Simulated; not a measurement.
**Ligand exchange: GaH2F + CH2F2O → GaH2(OH) + CHF3**

Species: GaH2F `[F][GaH2]`, singlet; CH2F2O `OC(F)F`, singlet; GaH2(OH), singlet; CHF3 (trifluoromethane) `FC(F)F`, singlet. The partners trade F for OH: Ga–F and C–OH bonds give way to Ga–OH and C–F.

Shapes, held fixed at every level: PBE0-D4/def2-TZVP. Flexible molecules stand in one conformer, not always the lowest. Programs: an electronic-structure code. The zero-point and thermal change to 298 K, harmonic and unscaled (PBE0-D4/def2-TZVP), is -1.2 kJ/mol.

```tsv
level	kind	ΔH(298 K) (kJ/mol)	less CCSD(T)/def2-TZVPP
HF/def2-SVP	Hartree–Fock	+49.2	+14.9
BHLYP-D4/def2-TZVPP	global hybrid	+40.2	+5.9
r2SCAN0-D4/def2-TZVPP	global hybrid	+37.4	+3.1
MP2/def2-TZVPP	perturbation theory	+34.7	+0.4
CCSD(T)/def2-SVP	coupled cluster or CI	+40.3	+6.0
CCSD/def2-SVP	coupled cluster or CI	+41.9	+7.6
CCSD/def2-TZVPP	coupled cluster or CI	+35.3	+1.0
CCSD(T)/def2-TZVPP	coupled cluster or CI	+34.3	0.0
```

The highest level, CCSD(T)/def2-TZVPP, gives ΔH(298 K) = +34.3 kJ/mol; the levels span +34.3 to +49.2. The column of differences is taken from that level and isn't an error. No measured value is set beside it here. Relativity is left out for Ga. Outer-core shells of Ga are correlated, in sets that cover them unevenly.

Run times: 20 timed runs behind this (inputs of 4 to 6 atoms) took 0.5 to 75 s of wall time each (median 2.6 s), on 2 to 4 threads of Arm Neoverse V2 (where recorded). Of these: BHLYP-D4/def2-TZVPP single point (4 runs), 0.65 to 2.7 s each; PBE0-D4/def2-TZVP vibrational analysis (4 runs), 11 to 75 s each. This isn't a like-for-like benchmark. Some hosts were shared, and the program was a development build.
